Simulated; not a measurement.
Reactions of `CCCCCS`.

Computed with an electronic-structure code on PBE0-D4/def2-TZVP structures; ΔE is electronic, products minus reactants. CCSD(T)/CBS is the MP2 limit (def2-TZVPP, def2-QZVPP) plus CCSD(T) − MP2 in def2-TZVPP, frozen cores. This one scheme is used for every species, atoms too. No spin–orbit coupling; open shells (•) take unrestricted orbitals. Spin–orbit coupling would lower the free atoms: a little for C, S. Each species was taken in one conformer, which may not be the lowest.

**Question.** Order these by ΔE at CCSD(T)/CBS, lowest first. (Estimate.)
A. `CCCCCS` + `O[SiH2][SiH3]` → `CO[SiH2][SiH3]` + `CCCCS`
B. `CCCCCS` + `S=CS` → `CCSC=S` + `CCCS`
C. `CCCCCS` + H₂ → `CCCS` + ethane
D. `CCCCCS` → 5 C• + 12 H• + S•
E. `CCCCCS` → `[CH2]` (triplet) + `CCCCS`
F. `CCCCCS` + `O=CO` → `CCOC=O` + `CCCS`

**Answer.** C (-58.9 kJ/mol), B (-2.5 kJ/mol), F (+29.8 kJ/mol), A (+51.6 kJ/mol), E (+434.2 kJ/mol), D (+6916.7 kJ/mol).

Largest T1 diagnostic: 0.018, for `S=CS`.

Wall times of runs on species here: CCSD(T)/def2-QZVPP single point (4 runs), 0.15 s to 8 min each. They ran on 2 threads of AMD EPYC or AMD EPYC 7R13 (where recorded). Some shared hosts; development build.
